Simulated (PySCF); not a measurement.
Species: C₆H₁₁PS.
SMILES with atom numbers: `[CH2:1]=[CH:2][C@@H:3]1[CH2:4][P@H:5](=[S:6])[C@H:7]1[CH3:8]`

Cartesian coordinates in Å at the GFN2-xTB level; atoms count from 1:
```
atom  x, y, z in Å
C1     2.4416   -1.2183   -0.6365
C2     1.6707   -0.5759    0.2218
C3     0.4735    0.2233   -0.1586
C4     0.4440    1.6669    0.3984
P5    -1.3828    1.5244    0.6810
S6    -2.3232    2.2556    2.1970
C7    -0.8557   -0.2549    0.4864
C8    -1.7086   -1.2191   -0.3106
H9     3.2961   -1.7890   -0.3170
H10    2.2520   -1.1987   -1.6975
H11    1.8815   -0.6132    1.2833
H12    0.3644    0.2399   -1.2456
H13    0.9539    1.7423    1.3621
H14    0.8176    2.4467   -0.2624
H15   -1.9093    1.8191   -0.5840
H16   -0.6617   -0.6526    1.4905
H17   -1.9360   -0.8112   -1.2945
H18   -1.1814   -2.1631   -0.4402
H19   -2.6464   -1.4130    0.2073
```

Definitions: NICS(0) = −σiso at the ring centroid; NICS(1) = −σiso and NICS(1)zz = −σzz at ±1 Å along the ring normal z. Level: GIAO PBE0/pcSseg-1 (PySCF, non-relativistic, gas phase) on the GFN2-xTB geometry, one conformer.

Ring bond lengths (Å), with Mayer bond orders in brackets: C3–C4 1.548 (0.97), C4–P5 1.854 (0.89), P5–C7 1.866 (0.84), C7–C3 1.553 (0.91).

Give the NICS values of each ring in ppm.

```
       ring                                             type  NICS(0)  NICS(1), two faces  NICS(1)zz, two faces  rms pucker (Å)  centre to ring atoms, mean (Å)
C3–C4–P5–C7  4-membered ring with P; formal bonds all single     -4.2         -2.0 / -3.5             4.0 / 0.9            0.14                            1.20
```

What can be read from them?

- C3–C4–P5–C7: mean NICS(1)zz 2.5 ppm, near zero. C3, C4, P5, C7 have four or more neighbours, so the value isn't read as a sign of a π ring current. The two faces differ by 3.1 ppm, so no symmetry operation interchanges them.

At the first NICS(1) probe listed for ring C3–C4–P5–C7, 1 Å off the ring, what do the in-plane components average?

The isotropic value is a third of the trace: (3 × -2.0 − (4.0))/2 = -5.0 ppm.

Run time: the PBE0/pcSseg-1 NMR shielding run behind this (19 atoms in its input) took 43 s on one thread (processor not recorded).
